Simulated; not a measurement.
Reactions of AlBFH3O (`O[BH][AlH][F]`).

Gas-phase electronic energies from the program, PBE0-D4/def2-TZVP geometries. CBS: MP2 limit from def2 TZ/QZ plus the TZ coupled-cluster correction, frozen cores. This one scheme is used for every species. def2 core potentials past Kr. For Sn outer-core shells are correlated without core-valence functions, which leaves a few kJ/mol of doubt a bond. Each species was taken in one conformer, which may not be the lowest.

Order these by ΔE at CCSD(T)/CBS, lowest first. (An estimate is asked.)
A. `O[BH][AlH][F]` + `CN[SiH3]` → `C[N]([SiH3])[AlH][F]` + `BO`
B. `O[BH][AlH][F]` + `OCS` → `OBSCO` + `[F][AlH2]`
C. `O[BH][AlH][F]` + `C=C` → `C=[CH][AlH][F]` + `BO`
D. `O[BH][AlH][F]` + `[OH][SnH3]` → `OB[O][SnH3]` + `[F][AlH2]`
E. `O[BH][AlH][F]` + `BC[SiH3]` → `BC[SiH2]BO` + `[F][AlH2]`
F. `O[BH][AlH][F]` + H₂S → `[F][AlH][SH]` + `BO`

D (-192.8 kJ/mol), F (-155.6 kJ/mol), A (-141.1 kJ/mol), B (-123.2 kJ/mol), C (-49.9 kJ/mol), E (-14.5 kJ/mol).

Largest T1 diagnostic: 0.014, for `O[BH][AlH][F]`.

Wall-clock times of runs on species here: PBE0-D4/def2-TZVP vibrational analysis (11 runs), 2.9 s to 2.8 min each. They ran on 2 to 4 threads of various AMD EPYC, Arm Neoverse and Intel Xeon processors (where recorded). Some shared hosts; development build.
